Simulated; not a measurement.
Born–Oppenheimer molecular dynamics of AlBCl$_{3}$H$_{3}$O (9 atoms, charge 0, multiplicity 1). It starts at the highest image of a converged band. Of that band: The profile has 2 maxima (images 2, 4) with wells between them (image 3): this band takes more than one step, which may be the mechanism or a detour left from its start path. Neighbouring images differ by up to 1.3 eV, so the band resolves the path poorly. A vibrational analysis at the climbing image gives one clearly imaginary mode, 1078i cm⁻¹: a first-order saddle point.

Theory: RKS B3LYP-D4/def2-SVP.

```json
{"ensemble": "NVE (velocity Verlet)", "time step": "0.5 fs", "steps asked": "200", "starting velocities drawn for": "300 K", "seed": "5346"}
```

Frames 2.5 fs apart, positions in Å, forces in eV/Å.

Velocities at 15 fs (Å/ps):

```
B -0.94 -5.80 -10.51
Cl 2.14 3.51 3.71
Cl -0.98 -1.01 0.55
Cl 0.32 -0.27 -0.23
O -3.34 -2.14 -2.30
Al 0.09 2.32 -1.52
H 6.05 4.65 -15.01
H 5.52 -14.88 14.18
H -2.54 -34.38 48.78
```

```xyz
9
Properties=species:S:1:pos:R:3:forces:R:3 time_fs=15 energy_less_start_eV=-0.124 T=437
B -0.290 -0.324 0.020 -0.19 -0.61 -1.57
Cl 0.542 0.198 2.099 0.33 0.75 0.87
Cl 0.954 0.201 -1.196 -0.01 0.07 0.39
Cl -1.894 0.437 -0.145 -0.16 0.40 0.27
O -0.284 -1.645 0.381 0.25 -0.19 0.18
Al -0.584 -3.159 -0.370 -0.80 -0.13 -0.28
H -0.391 -4.434 0.573 0.12 0.21 -0.31
H -1.362 -2.976 -1.768 0.39 -0.35 0.28
H 0.148 -1.040 2.022 0.08 -0.15 0.17
9
Properties=species:S:1:pos:R:3:forces:R:3 time_fs=17.5 energy_less_start_eV=-0.162 T=479
B -0.293 -0.340 -0.011 -0.36 -0.61 -1.10
Cl 0.547 0.206 2.109 -0.19 -1.07 0.91
Cl 0.952 0.199 -1.194 0.12 0.09 0.22
Cl -1.893 0.436 -0.145 -0.14 0.38 0.22
O -0.292 -1.650 0.376 0.33 0.06 0.20
Al -0.584 -3.153 -0.374 -0.55 -0.27 -0.04
H -0.371 -4.419 0.528 0.18 -0.09 -0.03
H -1.340 -3.023 -1.729 0.05 -0.21 -0.35
H 0.151 -1.108 2.147 0.57 1.72 -0.05
9
Properties=species:S:1:pos:R:3:forces:R:3 time_fs=20 energy_less_start_eV=-0.246 T=573
B -0.298 -0.360 -0.047 -0.60 -0.67 -0.70
Cl 0.552 0.214 2.120 -0.08 -0.93 1.04
Cl 0.950 0.197 -1.192 0.27 0.14 0.04
Cl -1.893 0.437 -0.145 -0.11 0.36 0.16
O -0.298 -1.656 0.371 0.38 0.39 0.09
Al -0.586 -3.148 -0.378 -0.30 -0.40 0.17
H -0.342 -4.408 0.482 0.23 -0.36 0.23
H -1.314 -3.082 -1.711 -0.25 -0.09 -0.86
H 0.184 -1.083 2.270 0.47 1.57 -0.18
9
Properties=species:S:1:pos:R:3:forces:R:3 time_fs=22.5 energy_less_start_eV=-0.372 T=710
B -0.307 -0.383 -0.087 -0.82 -0.56 -0.37
Cl 0.558 0.220 2.134 0.62 1.50 0.66
Cl 0.948 0.194 -1.190 0.40 0.17 -0.12
Cl -1.892 0.438 -0.145 -0.06 0.31 0.10
O -0.303 -1.659 0.367 0.39 0.56 0.00
Al -0.589 -3.144 -0.382 -0.33 -0.78 -0.07
H -0.299 -4.418 0.448 0.21 -0.30 0.25
H -1.302 -3.147 -1.740 -0.17 0.01 -0.63
H 0.242 -0.977 2.385 -0.23 -0.90 0.18
9
Properties=species:S:1:pos:R:3:forces:R:3 time_fs=25 energy_less_start_eV=-0.392 T=733
B -0.320 -0.410 -0.130 -0.91 -0.17 -0.09
Cl 0.564 0.228 2.148 0.86 2.52 0.24
Cl 0.947 0.193 -1.188 0.47 0.17 -0.25
Cl -1.892 0.439 -0.144 -0.03 0.24 0.02
O -0.307 -1.661 0.362 0.33 0.41 -0.05
Al -0.592 -3.142 -0.386 -0.45 -1.40 -0.59
H -0.244 -4.444 0.429 0.09 0.05 0.09
H -1.298 -3.212 -1.805 0.13 0.12 0.09
H 0.288 -0.918 2.511 -0.49 -1.95 0.56
9
Properties=species:S:1:pos:R:3:forces:R:3 time_fs=27.5 energy_less_start_eV=-0.430 T=775
B -0.338 -0.437 -0.172 -0.85 0.34 0.12
Cl 0.571 0.240 2.163 0.23 -0.22 1.17
Cl 0.946 0.191 -1.186 0.47 0.14 -0.34
Cl -1.892 0.441 -0.144 -0.05 0.18 -0.07
O -0.310 -1.662 0.358 0.22 0.05 -0.12
Al -0.596 -3.143 -0.392 -0.40 -1.89 -0.90
H -0.184 -4.467 0.414 -0.07 0.38 -0.07
H -1.287 -3.269 -1.865 0.31 0.25 0.62
H 0.310 -0.953 2.663 0.14 0.78 -0.41
9
Properties=species:S:1:pos:R:3:forces:R:3 time_fs=30 energy_less_start_eV=-0.349 T=687
B -0.360 -0.462 -0.215 -0.64 0.73 0.27
Cl 0.579 0.252 2.180 0.02 -1.29 1.73
Cl 0.947 0.190 -1.185 0.39 0.09 -0.37
Cl -1.892 0.443 -0.144 -0.12 0.14 -0.16
O -0.311 -1.662 0.353 0.09 -0.29 -0.23
Al -0.601 -3.148 -0.399 -0.17 -1.98 -0.84
H -0.128 -4.468 0.397 -0.16 0.46 -0.09
H -1.259 -3.311 -1.891 0.26 0.32 0.71
H 0.338 -0.953 2.792 0.33 1.82 -1.01
9
Properties=species:S:1:pos:R:3:forces:R:3 time_fs=32.5 energy_less_start_eV=-0.459 T=807
B -0.386 -0.483 -0.256 -0.29 0.88 0.45
Cl 0.587 0.262 2.199 0.25 -0.14 1.13
Cl 0.948 0.189 -1.185 0.24 0.02 -0.37
Cl -1.892 0.446 -0.143 -0.23 0.13 -0.23
O -0.313 -1.663 0.347 -0.08 -0.44 -0.42
Al -0.607 -3.157 -0.408 0.18 -1.64 -0.43
H -0.081 -4.444 0.374 -0.16 0.25 0.03
H -1.216 -3.335 -1.876 0.01 0.31 0.31
H 0.384 -0.854 2.866 0.08 0.62 -0.48
9
Properties=species:S:1:pos:R:3:forces:R:3 time_fs=35 energy_less_start_eV=-0.390 T=732
B -0.414 -0.500 -0.294 0.16 0.78 0.70
Cl 0.596 0.272 2.221 0.64 2.31 -0.60
Cl 0.949 0.188 -1.185 0.06 -0.05 -0.35
Cl -1.893 0.448 -0.144 -0.38 0.16 -0.29
O -0.315 -1.666 0.340 -0.27 -0.40 -0.69
Al -0.612 -3.170 -0.418 0.54 -1.01 0.22
H -0.043 -4.405 0.353 -0.07 -0.14 0.24
H -1.173 -3.340 -1.845 -0.34 0.23 -0.42
H 0.433 -0.726 2.919 -0.34 -1.89 1.19
9
Properties=species:S:1:pos:R:3:forces:R:3 time_fs=37.5 energy_less_start_eV=-0.396 T=738
B -0.441 -0.512 -0.328 0.64 0.57 0.98
Cl 0.605 0.286 2.242 0.41 1.15 0.01
Cl 0.951 0.187 -1.186 -0.12 -0.11 -0.33
Cl -1.894 0.451 -0.145 -0.53 0.21 -0.33
O -0.317 -1.670 0.330 -0.46 -0.28 -0.99
Al -0.616 -3.186 -0.427 0.75 -0.47 0.62
H -0.009 -4.374 0.347 0.00 -0.43 0.36
H -1.150 -3.332 -1.837 -0.54 0.14 -0.84
H 0.466 -0.690 3.029 -0.14 -0.78 0.51
9
Properties=species:S:1:pos:R:3:forces:R:3 time_fs=40 energy_less_start_eV=-0.359 T=697
B -0.464 -0.521 -0.357 1.04 0.38 1.20
Cl 0.615 0.301 2.263 0.11 -0.88 1.63
Cl 0.952 0.185 -1.188 -0.29 -0.16 -0.30
Cl -1.897 0.454 -0.146 -0.64 0.25 -0.35
O -0.322 -1.676 0.316 -0.61 -0.18 -1.21
Al -0.618 -3.202 -0.436 0.72 -0.33 0.36
H 0.023 -4.366 0.361 -0.08 -0.38 0.25
H -1.157 -3.315 -1.875 -0.38 0.10 -0.40
H 0.490 -0.699 3.166 0.12 1.20 -1.18
9
Properties=species:S:1:pos:R:3:forces:R:3 time_fs=42.5 energy_less_start_eV=-0.359 T=698
B -0.481 -0.528 -0.379 1.29 0.33 1.30
Cl 0.626 0.315 2.286 0.09 -0.94 1.67
Cl 0.953 0.184 -1.190 -0.41 -0.19 -0.28
Cl -1.900 0.458 -0.148 -0.67 0.25 -0.35
O -0.328 -1.682 0.298 -0.69 -0.17 -1.27
Al -0.619 -3.219 -0.443 0.62 -0.43 -0.10
H 0.051 -4.381 0.389 -0.28 -0.11 -0.03
H -1.186 -3.292 -1.936 -0.06 0.04 0.37
H 0.520 -0.645 3.239 0.11 1.21 -1.30
```

Of the whole run (100 fs, mean temperature of the second half 971 K): The conserved energy stayed within 0.13 meV per atom of its start (net change -0.0033 meV per atom), so the integration is sound. The kinetic energy rose, since the run started high on the potential surface and went downhill. It ends in pieces (AlBCl2H2O + ClH), so much of that is their flight and rotation, not heat. A run of 0.1 ps of so small a system gives no equilibrium averages. The orbitals stay closed-shell, which can raise the energy where a bond breaks towards radicals; this wasn't checked here.

Run time: 5.6 min on 4 threads of Arm Neoverse V2 (shared host), peak memory 0.3 GiB.
